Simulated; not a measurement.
ClFGe₂H₂O (`[F][Ge@H]1[O][Ge@H]1[Cl]`). Total charge 0; spin multiplicity 1.

Z-matrix (Å, degrees):
```
Ge
O 1 1.813
Ge 1 2.314 2 50.7
F 1 1.730 2 111.0 3 110.2
H 1 1.532 2 116.2 3 -128.7
Cl 3 2.135 1 120.4 2 95.3
H 3 1.532 1 131.5 2 -89.1
```

Question: What are the harmonic wavenumbers in cm⁻¹ at PBE0-D4/def2-TZVP (finite differences of forces, unscaled)? (An estimate is asked.)

Answer: Computed: 80, 120, 165, 241, 301, 373, 448, 609, 646, 700, 713, 731, 764, 2161, 2164.

Question: Is this a minimum?

Answer: Yes, all 15 modes are real.

Question: Give the ideal-gas thermochemistry at 298.15 K and 1 bar (rigid rotor, harmonic oscillator; point group C1, symmetry number 1).

Answer: Zero-point energy 61.1 kJ/mol; H(298) − E = 82.3 kJ/mol; entropy 366.3 J/(mol·K), of which translation 176.0, rotation 121.4, vibration 68.9; G(298) − E = -26.9 kJ/mol. Modes under 100 cm⁻¹ are hindered rotations or soft bends, so the harmonic entropy is rough.

Wall times of runs on this molecule (7 atoms): PBE0-D4/def2-TZVP relaxation, 24 s; PBE0-D4/def2-TZVP vibrational analysis, 83 s. They ran on 4 threads of Intel Xeon 6975P-C. The hosts were shared, so the times are rough. The program was a development build.
